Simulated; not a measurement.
Cost and result for the atomization energy of CH4FOSi (`[CH2][SiH](O)F`) radical (8 atoms, 7 bonds).

Z-matrix (Å, degrees):
```
Si
O 1 1.633
F 1 1.599 2 110.7
C 1 1.832 2 112.6 3 -119.2
H 1 1.476 2 105.1 3 115.8
H 2 0.958 1 118.2 3 72.3
H 4 1.085 1 122.7 2 132.9
H 4 1.086 1 122.3 2 -50.3
```

The species carries charge 0 and has multiplicity 2. The geometry is a stationary point of PBE0-D4/def2-TZVP. It is one conformer, not always the lowest. Program: an electronic-structure code. All runs use 4 threads of a server CPU on a shared host. Times are those of one run each, without the atoms' runs, and a repeat can differ threefold. Electronic energies, without spin–orbit coupling; frozen cores. CCSD(T)/CBS adds CCSD(T) − MP2 in def2-TZVPP to the MP2 limit, and its time is that of the two runs behind it. T1 = 0.012; ⟨S²⟩ of the reference is 0.76. B3LYP takes the VWN-RPA correlation (the form of Gaussian; ORCA's B3LYP/G). HSE06 is the plane-wave form, built on full-range PBE exchange.

CCSD(T)/CBS is a level of theory with its own doubt, some kJ/mol a heavy atom from the limit and from the frozen cores, so smaller differences don't rank the functionals.

| level | functions | wall time | atomization (kcal/mol) | difference from CCSD(T)/CBS | per bond |
| --- | --- | --- | --- | --- | --- |
| LDA (SPW92)/def2-TZVPP | 191 | 1.1 s | 821.0 | 93.9 | 13.4 |
| revPBE-D4/def2-TZVPP | 191 | 2 s | 712.7 | -14.4 | -2.1 |
| PBE-D4/def2-TZVPP (with forces) | 191 | 2.3 s | 731.2 | 4.1 | 0.6 |
| PBE0-D4/def2-TZVPP | 191 | 2.7 s | 718.6 | -8.5 | -1.2 |
| HSE06-D4/def2-TZVPP | 191 | 3 s | 719.1 | -8.0 | -1.1 |
| B3LYP-D4/def2-TZVPP (with forces) | 191 | 3 s | 721.9 | -5.2 | -0.7 |
| CAM-B3LYP-D4/def2-TZVPP | 191 | 3.3 s | 728.4 | 1.3 | 0.2 |
| CCSD(T)/def2-SVP | 80 | 5.5 s | 670.6 | -56.5 | -8.1 |
| B97M-V/def2-TZVPP | 191 | 8.5 s | 725.0 | -2.1 | -0.3 |
| ωB97M-V/def2-TZVPP (with forces) | 191 | 11 s | 725.3 | -1.8 | -0.3 |
| MP2/def2-QZVPP | 361 | 13 s | 734.7 | 7.6 | 1.1 |
| CCSD(T)/def2-TZVPP | 191 | 2.5 min | 706.4 | -20.7 | -3.0 |
| CCSD(T)/CBS(def2) | – | 2.7 min | 727.1 | 0.0 | 0.0 |

From r2SCAN to r2SCAN0 (25 % exact exchange), in def2-TZVPP and without D4, the atomization energy moves by −12.8 kcal/mol: exact exchange takes away binding that semilocal exchange gives to molecules. At CCSD(T), def2-SVP lies −56.5 kcal/mol from the extrapolated value and def2-TZVPP −20.7 kcal/mol: correlation converges slowly with the basis, and small sets miss more of it in the bonded molecule than in its fragments. The D4 term adds +5.0 kcal/mol with B3LYP and +2.6 kcal/mol with PBE0; it sums over pairs of atoms, weighted by their polarisabilities, and B3LYP, whose exchange is more repulsive, gets the larger term.

Hardware used for the timed runs behind this: 2 to 4 threads of Intel Xeon Platinum 8581C (where recorded). Some machines were shared, and the program was a development build.
